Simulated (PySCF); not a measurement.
**C₆ coefficients of unlike pairs at wB97X-V**

Calculated with PySCF 2.14 from the dipole response of each species, C₆(A,B) = (3/π) ∫ α_A(iu) α_B(iu) du, in atomic units, from isotropic polarisabilities. For ions this is the dispersion term alone; charge-induced terms of lower order in 1/R come first.

```
species                configuration                                        basis      relativity  α (bohr³)  C₆ (like pair)
     At  [Xe] 4f14 5d10 6s2 6p5 (2P)  aug-cc-pwCVTZ-PP with ECP60MDF (8s7p6d4f1g)  core potential      39.10           482.6
   Cu²⁺                [Ar] 3d9 (2D)                      dyall-av2z (16s12p7d2f)            none      2.884           7.591
   Si³⁺                [Ne] 3s1 (2S)                  aug-cc-pVQZ-DK (7s6p4d3f2g)   spin-free X2C      7.385           13.99
    Br⁺       [Ar] 3d10 4s2 4p4 (3P)                    def2-QZVPPD (12s8p5d4f1g)            none      12.56           78.38
```

(1) Estimate C₆ for Cu²⁺ with At.

No spin-orbit coupling is included.

The other pairs:

| pair | C₆ |
| --- | --- |
| Br⁺, Cu²⁺ | 22.98 |
| Br⁺, Si³⁺ | 31.50 |
| Si³⁺, Cu²⁺ | 8.509 |
| Br⁺, At | 191.3 |
| Si³⁺, At | 81.42 |

Results:

(1) The integral gives 53.79. The combination rule 2 C_A C_B / (C_A α_B/α_A + C_B α_A/α_B) gives 52.89 and the geometric mean 60.53.
